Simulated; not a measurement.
Values are calculated unless marked as measured or tabulated.
Ionisation of the bohrium ion Bh3+, [Rn] 5f14 6d4, to Bh4+, [Rn] 5f14 6d3, under several functionals. Scalar-relativistic Kohn-Sham, spin-polarised, spherical densities, finite nucleus; open shells are filled with parallel spins first (spin-orbit coupling, left out, can overturn this in heavy ions); a radial shooting solver on a logarithmic mesh with Libxc functionals.

functional                               E(Bh3+) (hartree)  Exc (hartree)  IE (eV)  -e(HOMO) (eV)  <r> HOMO (bohr)  IE error (eV)
SOGGA                                          -41467.7637      -614.4133   37.513         31.965            1.890         +0.213
exchange-only r2SCAN                           -41476.2683      -617.2871   36.763         31.316            1.893         -0.537
B86b exchange with PBE correlation             -41480.2217      -626.7178   37.567         32.017            1.892         +0.267
LDA (Slater exchange, VWN5 correlation)        -41458.3420      -605.1276   37.774         32.204            1.893         +0.474
OLYP                                           -41490.2899      -637.2739   37.532         31.955            1.877         +0.232
exchange-only B88                              -41473.5969      -620.0208   36.661         31.157            1.912         -0.639
MS2 meta-GGA                                   -41477.5062      -621.6966   37.592         32.042            1.890         +0.292
r2SCAN                                         -41483.1583      -624.2734   37.750         32.248            1.879         +0.450
PW91                                           -41480.7580      -627.2461   37.627         32.074            1.893         +0.327
BP86                                           -41481.4389      -627.9199   37.628         32.075            1.891         +0.328

NIST Atomic Spectra Database: 37.3 eV (semi-empirical). Closest: SOGGA. The Delta-SCF values span 1.11 eV, the total energies 31.95 hartree. The highest occupied level is 6d. Open shells are spherical and high-spin; term and fine-structure splittings are not resolved. Spin-orbit splitting is averaged out at the scalar-relativistic level.

Run times: 20 timed runs behind this took 0.28 to 0.36 s of wall time each (median 0.34 s), on one thread (processor not recorded).
